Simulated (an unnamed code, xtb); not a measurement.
# Ranking isomers of C4H6O4Si

3 gas-phase structures of C4H6O4Si, from a drawn sample of its isomers (lower ones may exist). Each was relaxed with GFN2-xTB; where two conformers were screened, the lower at r2SCAN-D4/def2-SVP is listed:

A. `C[SiH2]OC1=COC(=O)O1`, a singlet
B. `C[Si]1(C)OC(=O)C(=O)O1`, a singlet
C. `O=C[C@@H]1COC(=O)O[SiH2]1`, a singlet

Q: Which do you expect lowest at r2SCAN-D4/def2-SVP, and how would the others follow?

A: Calculated order at r2SCAN-D4/def2-SVP: B (0.0), C (59.1), A (60.8) kcal/mol.

Energies above the lowest of each column, in kcal/mol; the last columns are at PBE0-D3(BJ)/def2-SVP geometries:

| structure | GFN2-xTB | HF/STO-3G | r2SCAN-D4/def2-SVP | PBE0-D3(BJ)/def2-SVP | CCSD(T)/def2-SVP + ΔMP2/def2-TZVPP |
| --- | --- | --- | --- | --- | --- |
| B | 0.0 | 0.0 | 0.0 | 0.0 | 0.0 |
| C | 18.0 | 51.3 | 59.1 | 56.2 | 61.6 |
| A | 6.7 | 39.2 | 60.8 | 59.6 | 67.3 |

Every level run on B puts it lowest or level with the lowest. Flexible structures stand in one conformer each, not always the lowest. The ΔMP2 step shifts differences by up to 7.1 kcal/mol, which makes them less sure. ΔMP2 is the change of the MP2 energy from the smaller to the larger basis.

Programs: unnamed code, xtb 6.7.1.

Wall time of the runs with 15 atoms in the input: unnamed code (15 runs), 0.26 to 70 s each. They ran on 4 threads of Arm Neoverse V1. The times give a sense of scale. The hosts were shared, so the times are rough. The unnamed code was a development build.
